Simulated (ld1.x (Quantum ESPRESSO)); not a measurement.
## Pseudopotential generation for Pm (Z = 61): RRKJ, LDA (PZ), scalar-relativistic.

Input for ld1.x (Quantum ESPRESSO) 7.5:

```
&input
   title='Pm', zed=61., rel=1, dft='PZ', iswitch=3,
   config='[Xe] 4f5 5d0 6s1 6p0',
   nld=4, rlderiv=3.65, eminld=-4.0, emaxld=5.0, deld=0.02
 /
 &inputp
   pseudotype=2, tm=.false., lloc=0,
   nlcc=.true., new_core_ps=.true.,
   file_pseudopw='Pm.UPF', file_wfcaegen='ae.wfc', file_wfcncgen='nc.wfc', file_beta='beta', file_chi='chi'
 /
4
5P  2  1   6.00   0.00  2.05  2.05  0.0
5D  3  2   0.00   0.00  3.00  3.00  0.0
4F  4  3   5.00   0.00  0.80  0.80  0.0
6S  1  0   1.00   0.00  3.35  3.35  0.0
 &test
   configts(1)='4f5 5p6 5d0 6s1 6p0'
 /
```

Command:

```bash
ld1.x < Pm.in > Pm.out
```

The program printed (shortened: banner, matrices, multipoles, cross overlaps and the repeated all-electron block are left out):

```
Program LD1 v.7.5
     --------------------------- All-electron run ----------------------------

     Pm
     scalar relativistic calculation

     atomic number is 61.00
     dft =PZ   lsd =0 sic =0 latt =0  beta=0.20 tr2=1.0E-14
     Exchange-correlation= PZ
                           (   1   1   0   0   0   0   0)
     mesh =1259 r(mesh) = 100.89962 a.u. xmin = -7.00 dx = 0.01250
     1 Ry =  13.60569312 eV, c = 137.03599908

     n l     nl                  e(Ry)          e(Ha)          e(eV)
     1 0     1S 1( 2.00)     -3306.4330     -1653.2165    -44986.3129
     2 0     2S 1( 2.00)      -538.0368      -269.0184     -7320.3631
     2 1     2P 1( 6.00)      -480.7492      -240.3746     -6540.9263
     3 0     3S 1( 2.00)      -117.6355       -58.8178     -1600.5132
     3 1     3P 1( 6.00)       -99.6470       -49.8235     -1355.7664
     4 0     4S 1( 2.00)       -23.7106       -11.8553      -322.5988
     4 1     4P 1( 6.00)       -17.8038        -8.9019      -242.2328
     3 2     3D 1(10.00)       -74.9336       -37.4668     -1019.5237
     5 0     5S 1( 2.00)        -3.5377        -1.7688       -48.1324
     5 1     5P 1( 6.00)        -2.1224        -1.0612       -28.8766
     4 2     4D 1(10.00)        -9.4603        -4.7301      -128.7135
     4 3     4F 1( 5.00)        -0.6192        -0.3096        -8.4242
     5 2     5D 1( 0.00)        -0.5509        -0.2754        -7.4951
     6 0     6S 1( 1.00)        -0.6299        -0.3149        -8.5702
     6 1     6P 1( 0.00)        -0.3981        -0.1991        -5.4165

     final scf error:  4.6E-15 reached in  34 iterations

     Etot =  -20026.588654 Ry,  -10013.294327 Ha, -272475.619521 eV

     Ekin =   21356.554555 Ry,   10678.277277 Ha,  290570.727440 eV
     Encl =  -48683.331467 Ry,  -24341.665733 Ha, -662370.468140 eV
     Eh   =    7743.007692 Ry,    3871.503846 Ha,  105348.986512 eV
     Exc  =    -442.819434 Ry,    -221.409717 Ha,   -6024.865333 eV

     normalization and overlap integrals

     s(1S/1S) =  1.000000  <r> =   0.0232  <r2> =    0.0007  r(max) =   0.0148
     s(2S/2S) =  1.000000  <r> =   0.0990  <r2> =    0.0116  r(max) =   0.0843
     s(2P/2P) =  1.000000  <r> =   0.0871  <r2> =    0.0093  r(max) =   0.0673
     s(3S/3S) =  1.000000  <r> =   0.2608  <r2> =    0.0777  r(max) =   0.2379
     s(3P/3P) =  1.000000  <r> =   0.2590  <r2> =    0.0777  r(max) =   0.2350
     s(4S/4S) =  1.000000  <r> =   0.5932  <r2> =    0.3973  r(max) =   0.5497
     s(4P/4P) =  1.000000  <r> =   0.6282  <r2> =    0.4490  r(max) =   0.5779
     s(3D/3D) =  1.000000  <r> =   0.2363  <r2> =    0.0657  r(max) =   0.1924
     s(5S/5S) =  1.000000  <r> =   1.4384  <r2> =    2.3296  r(max) =   1.2861
     s(5P/5P) =  1.000000  <r> =   1.6905  <r2> =    3.2498  r(max) =   1.4574
     s(4D/4D) =  1.000000  <r> =   0.6887  <r2> =    0.5509  r(max) =   0.6000
     s(4F/4F) =  1.000000  <r> =   1.0506  <r2> =    1.5297  r(max) =   0.6387
     s(5D/5D) =  1.000000  <r> =   2.8416  <r2> =    9.6100  r(max) =   2.1471
     s(6S/6S) =  1.000000  <r> =   3.9115  <r2> =   17.1654  r(max) =   3.4526
     s(6P/6P) =  1.000000  <r> =   4.9403  <r2> =   27.3946  r(max) =   4.3781

     ------------------------ End of All-electron run ------------------------

     --------------------- Generating NC pseudopotential ---------------------

      Generating local pot.: lloc=0, matching radius rcloc =   3.3500

      Computing core charge for nlcc:

       r > 0.99 : true rho core
      Core charge pseudized with two Bessel functions
      Integrated core pseudo-charge :  23.22

      Wfc   5P  rcut= 2.042  Estimated cut-off energy=       43.11 Ry
      This function has    0 nodes for 0 < r <    2.042

      Wfc   5D  rcut= 2.972  Estimated cut-off energy=       26.38 Ry
      This function has    0 nodes for 0 < r <    2.972

      Wfc   4F  rcut= 0.810  Estimated cut-off energy=      446.48 Ry
      This function has    0 nodes for 0 < r <    0.810

     ------------------- End of pseudopotential generation -------------------

     Computing logarithmic derivative in   3.65244
     Message from routine compute phi:
     negative determinant

      ld=  -0.209094 f2ae  0.105597 faenor  0.601381
     Computing logarithmic derivative in   3.65244
     Computing the partial wave expansion
       no projector for channel:   0
     R is outside the sphere for l=    1 j= 0.00
     R is outside the sphere for l=    2 j= 0.00
     R is outside the sphere for l=    3 j= 0.00

     ---------------------- Testing the pseudopotential ----------------------

     Pm
     scalar relativistic calculation

     atomic number is 61.00   valence charge is 13.00
     dft =PZ   lsd =0 sic =0 latt =0  beta=0.20 tr2=1.0E-14
     mesh =1259 r(mesh) = 100.89962 xmin = -7.00 dx = 0.01250

     n l     nl             e AE (Ry)        e PS (Ry)    De AE-PS (Ry)
     4 3     4F   1( 5.00)       -0.61916       -0.61916        0.00000
     2 1     5P   1( 6.00)       -2.12239       -2.12239       -0.00000
     3 2     5D   1( 0.00)       -0.55088       -0.55088        0.00000
     1 0     6S   1( 1.00)       -0.62990       -0.62990        0.00000
     3 1     6P   1( 0.00)       -0.39810       -0.35993       -0.03817  !

     eps = 1.3E-15  iter =  4

     Etot =  -20026.588654 Ry,  -10013.294327 Ha, -272475.619521 eV
     Etotps =  -164.847860 Ry,     -82.423930 Ha,   -2242.869402 eV

     Ekin =     148.800735 Ry,      74.400367 Ha,    2024.537133 eV
     Encl =    -141.158122 Ry,     -70.579061 Ha,   -1920.554096 eV
     Ehrt =      84.637036 Ry,      42.318518 Ha,    1151.545540 eV
     Ecxc =     -86.962432 Ry,     -43.481216 Ha,   -1183.184161 eV
     (Ecc =     -65.536776 Ry,     -32.768388 Ha,    -891.673266 eV)
     Epseu=    -170.165077 Ry,     -85.082538 Ha,   -2315.213817 eV

     ---------------------- End of pseudopotential test ----------------------
```

Generation and configuration tests took about 5.9 s on one core of a shared server CPU.

Transferability test of the new file with ld1.x, input:

```
&input
   title='Pm', zed=61., rel=1, dft='PZ', iswitch=2,
   config='[Xe] 4f5 5d0 6s1 6p0'
 /
 &test
   file_pseudo='Pm.UPF', nconf=10,
   configts(1)='4f5 5p6 5d0 6s1 6p0',
   configts(2)='4f5 5p6 5d0 6s2 6p0',
   configts(3)='4f5 5p6 5d0 6s0 6p0',
   configts(4)='4f4 5p6 5d0 6s0 6p0',
   configts(5)='4f4 5p6 5d1 6s1 6p0',
   configts(6)='4f5 5p6 5d0 6s1 6p1',
   configts(7)='4f5 5p6 5d0 6s0 6p2',
   configts(8)='4f4 5p6 5d1 6s2 6p0',
   configts(9)='4f5 5p6 5d0 6s1 6p0', lsdts(9)=1,
   configts(10)='4f5 5p6 5d0 6s2 6p0', lsdts(10)=1
 /
```

```bash
ld1.x < Pm.test.in > Pm.test.out
```

Pseudopotential blocks of its output, shortened (energy terms left out; the distinct warnings before each block abridged to one line each):

```
     Warning: n=4, l=3 expected 0 nodes, found 1
     ---------------------- Testing the pseudopotential ----------------------

     n l     nl             e AE (Ry)        e PS (Ry)    De AE-PS (Ry)
     4 3     4F   1( 5.00)       -0.61916       -0.61916        0.00000
     2 1     5P   1( 6.00)       -2.12239       -2.12239       -0.00000
     3 2     5D   1( 0.00)       -0.55088       -0.55088        0.00000
     1 0     6S   1( 1.00)       -0.62990       -0.62990        0.00000
     3 1     6P   1( 0.00)       -0.39810       -0.35993       -0.03817  !

     eps = 2.0E-16  iter = 12

     Etot =  -20026.588654 Ry,  -10013.294327 Ha, -272475.619521 eV
     Etotps =  -164.847860 Ry,     -82.423930 Ha,   -2242.869390 eV

     ---------------------- End of pseudopotential test ----------------------

          ---------------------- Testing the pseudopotential ----------------------

     n l     nl             e AE (Ry)        e PS (Ry)    De AE-PS (Ry)
     4 3     4F   1( 5.00)       -0.17220       -0.18015        0.00796  !
     2 1     5P   1( 6.00)       -1.67217       -1.67519        0.00302
     3 2     5D   1( 0.00)       -0.14342       -0.14394        0.00052
     1 0     6S   1( 2.00)       -0.27067       -0.27077        0.00009
     3 1     6P   1( 0.00)       -0.09318       -0.07436       -0.01882  !

     eps = 5.1E-15  iter = 19

     Etot =  -20027.035122 Ry,  -10013.517561 Ha, -272481.694040 eV
     Etotps =  -165.294514 Ry,     -82.647257 Ha,   -2248.946438 eV
     dEtot_ae =      -0.446469 Ry
     dEtot_ps =      -0.446655 Ry,   Delta E=       0.000186 Ry

     ---------------------- End of pseudopotential test ----------------------

          ---------------------- Testing the pseudopotential ----------------------

     n l     nl             e AE (Ry)        e PS (Ry)    De AE-PS (Ry)
     4 3     4F   1( 5.00)       -1.13756       -1.12691       -0.01065  !
     2 1     5P   1( 6.00)       -2.64241       -2.63956       -0.00285
     3 2     5D   1( 0.00)       -1.01118       -1.01110       -0.00008
     1 0     6S   1( 0.00)       -0.99993       -1.00200        0.00207
     3 1     6P   1( 0.00)       -0.70493       -0.63907       -0.06586  !

     eps = 6.6E-15  iter = 10

     Etot =  -20025.769583 Ry,  -10012.884792 Ha, -272464.475501 eV
     Etotps =  -164.028023 Ry,     -82.014012 Ha,   -2231.714951 eV
     dEtot_ae =       0.819070 Ry
     dEtot_ps =       0.819836 Ry,   Delta E=      -0.000766 Ry

     ---------------------- End of pseudopotential test ----------------------

          Warning: n=2, l=1 expected 0 nodes, found 1
     ---------------------- Testing the pseudopotential ----------------------

     n l     nl             e AE (Ry)        e PS (Ry)    De AE-PS (Ry)
     4 3     4F   1( 4.00)       -2.35087       -2.53760        0.18673  !
     2 1     5P   1( 6.00)       -3.61864       -3.66912        0.05048  !
     3 2     5D   1( 0.00)       -1.79841       -1.80734        0.00892  !
     1 0     6S   1( 0.00)       -1.59084       -1.59014       -0.00069
     3 1     6P   1( 0.00)       -1.21365       -1.08295       -0.13070  !

     eps = 4.3E-15  iter =  9

     Etot =  -20024.041828 Ry,  -10012.020914 Ha, -272440.968198 eV
     Etotps =  -162.217573 Ry,     -81.108787 Ha,   -2207.082519 eV
     dEtot_ae =       2.546825 Ry
     dEtot_ps =       2.630286 Ry,   Delta E=      -0.083461 Ry

     ---------------------- End of pseudopotential test ----------------------

          ---------------------- Testing the pseudopotential ----------------------

     n l     nl             e AE (Ry)        e PS (Ry)    De AE-PS (Ry)
     4 3     4F   1( 4.00)       -1.02235       -1.20533        0.18297  !
     2 1     5P   1( 6.00)       -2.32443       -2.36784        0.04340  !
     3 2     5D   1( 1.00)       -0.64429       -0.65246        0.00817  !
     1 0     6S   1( 1.00)       -0.67324       -0.66562       -0.00762  !
     3 1     6P   1( 0.00)       -0.42346       -0.37603       -0.04743  !

     eps = 7.3E-15  iter = 14

     Etot =  -20026.369675 Ry,  -10013.184837 Ha, -272472.640160 eV
     Etotps =  -164.547173 Ry,     -82.273587 Ha,   -2238.778342 eV
     dEtot_ae =       0.218979 Ry
     dEtot_ps =       0.300686 Ry,   Delta E=      -0.081707 Ry

     ---------------------- End of pseudopotential test ----------------------

          ---------------------- Testing the pseudopotential ----------------------

     n l     nl             e AE (Ry)        e PS (Ry)    De AE-PS (Ry)
     4 3     4F   1( 5.00)       -0.26374       -0.29330        0.02956  !
     2 1     5P   1( 6.00)       -1.76562       -1.79499        0.02937  !
     3 2     5D   1( 0.00)       -0.21472       -0.23743        0.02271  !
     1 0     6S   1( 1.00)       -0.32363       -0.34018        0.01655  !
     3 1     6P   1( 1.00)       -0.13515       -0.12484       -0.01031  !

     eps = 4.6E-15  iter = 12

     Etot =  -20026.852543 Ry,  -10013.426271 Ha, -272479.209918 eV
     Etotps =  -165.089481 Ry,     -82.544740 Ha,   -2246.156815 eV
     dEtot_ae =      -0.263889 Ry
     dEtot_ps =      -0.241621 Ry,   Delta E=      -0.022268 Ry

     ---------------------- End of pseudopotential test ----------------------

          ---------------------- Testing the pseudopotential ----------------------

     n l     nl             e AE (Ry)        e PS (Ry)    De AE-PS (Ry)
     4 3     4F   1( 5.00)       -0.34755       -0.40013        0.05258  !
     2 1     5P   1( 6.00)       -1.85070       -1.90808        0.05737  !
     3 2     5D   1( 0.00)       -0.27853       -0.32373        0.04520  !
     1 0     6S   1( 0.00)       -0.36809       -0.39931        0.03122  !
     3 1     6P   1( 2.00)       -0.16809       -0.16292       -0.00517  !

     eps = 9.8E-15  iter = 15

     Etot =  -20026.658264 Ry,  -10013.329132 Ha, -272476.566613 eV
     Etotps =  -164.863497 Ry,     -82.431748 Ha,   -2243.082142 eV
     dEtot_ae =      -0.069610 Ry
     dEtot_ps =      -0.015637 Ry,   Delta E=      -0.053973 Ry

     ---------------------- End of pseudopotential test ----------------------

          ---------------------- Testing the pseudopotential ----------------------

     n l     nl             e AE (Ry)        e PS (Ry)    De AE-PS (Ry)
     4 3     4F   1( 4.00)       -0.56536       -0.75700        0.19164  !
     2 1     5P   1( 6.00)       -1.86891       -1.91717        0.04826  !
     3 2     5D   1( 1.00)       -0.21915       -0.22937        0.01022  !
     1 0     6S   1( 2.00)       -0.29972       -0.29460       -0.00512  !
     3 1     6P   1( 0.00)       -0.10306       -0.07937       -0.02369  !

     eps = 2.4E-15  iter = 19

     Etot =  -20026.852276 Ry,  -10013.426138 Ha, -272479.206291 eV
     Etotps =  -165.023427 Ry,     -82.511714 Ha,   -2245.258113 eV
     dEtot_ae =      -0.263623 Ry
     dEtot_ps =      -0.175568 Ry,   Delta E=      -0.088055 Ry

     ---------------------- End of pseudopotential test ----------------------

          ---------------------- Testing the pseudopotential ----------------------

     n l     nl             e AE (Ry)        e PS (Ry)    De AE-PS (Ry)
     4 3     4F   1( 5.00)       -0.68947       -0.69869        0.00922  !
     2 1     5P   1( 3.00)       -2.16361       -2.16718        0.00356
     3 2     5D   1( 0.00)       -0.57654       -0.57822        0.00167
     1 0     6S   1( 1.00)       -0.65344       -0.65190       -0.00155
     3 1     6P   1( 0.00)       -0.41582       -0.37474       -0.04108  !
     4 3     4F   2( 0.00)       -0.46512       -0.46021       -0.00491
     2 1     5P   2( 3.00)       -2.03852       -2.03786       -0.00066
     3 2     5D   2( 0.00)       -0.49778       -0.49764       -0.00014
     1 0     6S   2( 0.00)       -0.57915       -0.58338        0.00423
     3 1     6P   2( 0.00)       -0.35557       -0.32295       -0.03262  !

     eps = 1.3E-15  iter = 12

     Etot =  -20026.887196 Ry,  -10013.443598 Ha, -272479.681395 eV
     Etotps =  -165.161448 Ry,     -82.580724 Ha,   -2247.135981 eV
     dEtot_ae =      -0.298542 Ry
     dEtot_ps =      -0.313589 Ry,   Delta E=       0.015046 Ry

     ---------------------- End of pseudopotential test ----------------------

          ---------------------- Testing the pseudopotential ----------------------

     n l     nl             e AE (Ry)        e PS (Ry)    De AE-PS (Ry)
     4 3     4F   1( 5.00)       -0.23997       -0.25528        0.01532  !
     2 1     5P   1( 3.00)       -1.71270       -1.71742        0.00472
     3 2     5D   1( 0.00)       -0.15702       -0.15738        0.00036
     1 0     6S   1( 1.00)       -0.27634       -0.27420       -0.00215
     3 1     6P   1( 0.00)       -0.09573       -0.07550       -0.02023  !
     4 3     4F   2( 0.00)       -0.02283       -0.02194       -0.00089
     2 1     5P   2( 3.00)       -1.59602       -1.59707        0.00106
     3 2     5D   2( 0.00)       -0.12104       -0.12087       -0.00017
     1 0     6S   2( 1.00)       -0.26123       -0.26448        0.00324
     3 1     6P   2( 0.00)       -0.08964       -0.07249       -0.01715  !

     eps = 4.0E-15  iter = 13

     Etot =  -20027.309687 Ry,  -10013.654843 Ha, -272485.429676 eV
     Etotps =  -165.587799 Ry,     -82.793900 Ha,   -2252.936778 eV
     dEtot_ae =      -0.721033 Ry
     dEtot_ps =      -0.739939 Ry,   Delta E=       0.018906 Ry

     ---------------------- End of pseudopotential test ----------------------
```
